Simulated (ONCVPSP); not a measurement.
**An all-electron radial function and its pseudo partner (americium (Am))**

Columns: radius, all-electron u(r) and pseudo u(r) of the 6d shell (level -2.10 eV) of americium in the configuration [Xe] 4f14 5d10 5f6 6s2 6p6 6d1 7s2; PBE, scalar-relativistic, ONCV scheme, ONCVPSP 4.0.1.

```json
{"r (bohr)": "0.143", "all-electron": "-0.0139", "pseudo": "0.0009"}
{"r (bohr)": "0.285", "all-electron": "0.1554", "pseudo": "0.0066"}
{"r (bohr)": "0.428", "all-electron": "-0.0616", "pseudo": "0.0216"}
{"r (bohr)": "0.570", "all-electron": "-0.2344", "pseudo": "0.0484"}
{"r (bohr)": "0.713", "all-electron": "-0.2455", "pseudo": "0.0885"}
{"r (bohr)": "0.855", "all-electron": "-0.1462", "pseudo": "0.1404"}
{"r (bohr)": "0.998", "all-electron": "-0.0020", "pseudo": "0.2022"}
{"r (bohr)": "1.140", "all-electron": "0.1434", "pseudo": "0.2693"}
{"r (bohr)": "1.283", "all-electron": "0.2724", "pseudo": "0.3380"}
{"r (bohr)": "1.425", "all-electron": "0.3765", "pseudo": "0.4031"}
{"r (bohr)": "1.568", "all-electron": "0.4566", "pseudo": "0.4617"}
{"r (bohr)": "1.710", "all-electron": "0.5142", "pseudo": "0.5104"}
{"r (bohr)": "1.853", "all-electron": "0.5536", "pseudo": "0.5481"}
{"r (bohr)": "1.995", "all-electron": "0.5779", "pseudo": "0.5740"}
{"r (bohr)": "2.138", "all-electron": "0.5906", "pseudo": "0.5888"}
{"r (bohr)": "2.280", "all-electron": "0.5942", "pseudo": "0.5939"}
{"r (bohr)": "2.423", "all-electron": "0.5912", "pseudo": "0.5912"}
{"r (bohr)": "2.565", "all-electron": "0.5832", "pseudo": "0.5832"}
{"r (bohr)": "2.708", "all-electron": "0.5716", "pseudo": "0.5716"}
{"r (bohr)": "2.850", "all-electron": "0.5576", "pseudo": "0.5576"}
{"r (bohr)": "2.992", "all-electron": "0.5418", "pseudo": "0.5418"}
{"r (bohr)": "3.135", "all-electron": "0.5247", "pseudo": "0.5246"}
{"r (bohr)": "3.278", "all-electron": "0.5068", "pseudo": "0.5068"}
{"r (bohr)": "3.420", "all-electron": "0.4886", "pseudo": "0.4886"}
{"r (bohr)": "3.563", "all-electron": "0.4700", "pseudo": "0.4700"}
{"r (bohr)": "3.705", "all-electron": "0.4515", "pseudo": "0.4515"}
```

Q: How many radial nodes do the two functions have?

A: The all-electron 6d function has n − l − 1 = 3; the pseudo-wave has 0, since the states of the same l below it are removed with the core.

Q: At about which radius was the pseudo-wave matched?

A: 2.45 bohr. The columns agree to 0.0005 from 2.28 bohr on; several derivatives are matched, so the curves merge somewhat inside the radius.

Q: Where does each function peak?

A: Outermost all-electron maximum near 2.28 bohr, pseudo maximum near 2.28 bohr (to the table’s step).

Q: Is the pseudo-wave norm-conserving?

A: Yes: the ONCV scheme keeps the norm inside the radius equal to the all-electron one, which fixes the energy derivative of the logarithmic derivative at the level.

The ONCVPSP run behind this took 6 s of wall time on one thread (processor not recorded).
